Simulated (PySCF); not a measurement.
A TDDFT job was run through a driver script with this input:

```
{"job": {"kind": "uv", "xc": "CAM-B3LYP", "basis": "def2-SVPD", "nstates": 8, "ntriplets": 3}, "charge": 0, "multiplicity": 1}
F     -1.244506     2.029803    -0.048444
C     -0.614714     0.847923     0.005883
C      0.706222     0.776481     0.097972
C      1.502176    -0.474134     0.135618
Cl     2.484117    -0.549931    -1.368638
C     -1.572247    -0.326145    -0.019106
F     -1.439453    -1.093484     1.079802
F     -2.841556     0.057441    -0.081024
F     -1.345592    -1.137863    -1.063741
H      1.261409     1.704422     0.100339
H      2.208806    -0.458449     0.965134
H      0.896536    -1.376750     0.170179
```

The program printed:

```
coarse grid: 12176 points
cycle   1  E = -1012.7646152310  dE =  1.541e+00  |g| = 1.044e+00  |ddm| = 4.894e+00
cycle   2  E = -1012.6528138949  dE =  1.118e-01  |g| = 1.402e+00  |ddm| = 2.553e+00
cycle   3  E = -1012.9753146788  dE = -3.225e-01  |g| = 7.042e-02  |ddm| = 1.384e+00
cycle   4  E = -1012.9761264851  dE = -8.118e-04  |g| = 3.639e-02  |ddm| = 1.618e-01
cycle   5  E = -1012.9763875877  dE = -2.611e-04  |g| = 1.008e-02  |ddm| = 6.104e-02
cycle   6  E = -1012.9764092984  dE = -2.171e-05  |g| = 2.659e-03  |ddm| = 1.854e-02
cycle   7  E = -1012.9764109791  dE = -1.681e-06  |g| = 6.591e-04  |ddm| = 6.062e-03
final grid: 119112 points
cycle   8  E = -1013.1011839360  dE = -3.701e-05  |g| = 5.105e-03  |ddm| = 8.624e-02
cycle   9  E = -1013.1011820115  dE =  1.924e-06  |g| = 6.219e-03  |ddm| = 1.281e-02
cycle  10  E = -1013.1011885309  dE = -6.519e-06  |g| = 3.839e-04  |ddm| = 6.012e-03
cycle  11  E = -1013.1011885523  dE = -2.135e-08  |g| = 2.193e-04  |ddm| = 8.033e-04
cycle  12  E = -1013.1011885604  dE = -8.109e-09  |g| = 5.043e-05  |ddm| = 2.573e-04
cycle  13  E = -1013.1011885608  dE = -4.609e-10  |g| = 1.189e-05  |ddm| = 7.706e-05
converged SCF energy = -1013.1011885608

Static polarisability (au): isotropic 66.938, principal 55.764 58.415 86.634

Singlet excitations
state   eV       nm        f      main configurations
  1   6.5545    189.2   0.18479   H->L 0.69, H-2->L 0.21
  2   6.6186    187.3   0.00017   H-1->L 0.86
  3   7.0247    176.5   0.25690   H-2->L 0.65, H->L 0.26
  4   7.7159    160.7   0.02057   H->L+1 0.52, H->L+2 0.25, H->L+5 0.08
  5   7.9845    155.3   0.02200   H->L+2 0.28, H->L+1 0.26, H->L+3 0.10
  6   8.0276    154.4   0.00572   H-1->L+1 0.60, H-1->L+2 0.09, H-1->L 0.08
  7   8.2671    150.0   0.00652   H-2->L+1 0.28, H->L+3 0.24, H->L+2 0.14
  8   8.4311    147.1   0.00121   H-3->L 0.83

Triplet excitations (Tamm-Dancoff, eV): 4.0161 6.0819 6.1863
```

Computed with PySCF 2.14.0, density-fitted response routines, TDDFT CAM-B3LYP/def2-SVPD, vertical, gas phase, core orbitals frozen in the response. Geometry: GFN2-xTB, one conformer, isolated molecule.

Problem. What transition dipole goes with state 3?

Solution. |μ|² = 3f / (2ΔE) = 3 × 0.2569 / (2 × 0.2582) ≈ 1.493 au, so |μ| = 3.11 D.

Problem. What is the total energy of state 3 at this geometry?

Solution. -1013.10119 + 0.25815 = -1012.84304 hartree.

Problem. How many basis functions and electrons does this run hold?

Solution. 223 basis functions for 80 electrons in 40 doubly occupied orbitals.

Problem. How much of the mean polarisability do the listed states account for?

Solution. The sum over states Σ f/ΔE² (ΔE in hartree) gives 7.70 au, 12% of the total; the rest comes from higher roots of the same response equations.

Problem. What is the polarisability anisotropy, √(½[(α1 − α2)² + (α2 − α3)² + (α3 − α1)²])?

Solution. 29.63 au.

Problem. Write the structure that the coordinates describe.

Solution. `F/C(=C/CCl)C(F)(F)F` (C4H3ClF4), point group C1.

The SCF starts on a coarse grid; the energy jumps when the final grid takes over, and dE counts afresh there. H and L stand for HOMO and LUMO.

Conformer computed: `[F:1]/[C:2](=[CH:3]/[CH2:4][Cl:5])[C:6]([F:7])([F:8])[F:9]`: C2–C3–C4–Cl5 114°, F1–C2–C6–F7 -121°.

Timing: the TDDFT CAM-B3LYP/def2-SVPD run behind this (12 atoms in its input) took 69 s of wall time on one thread (processor not recorded).
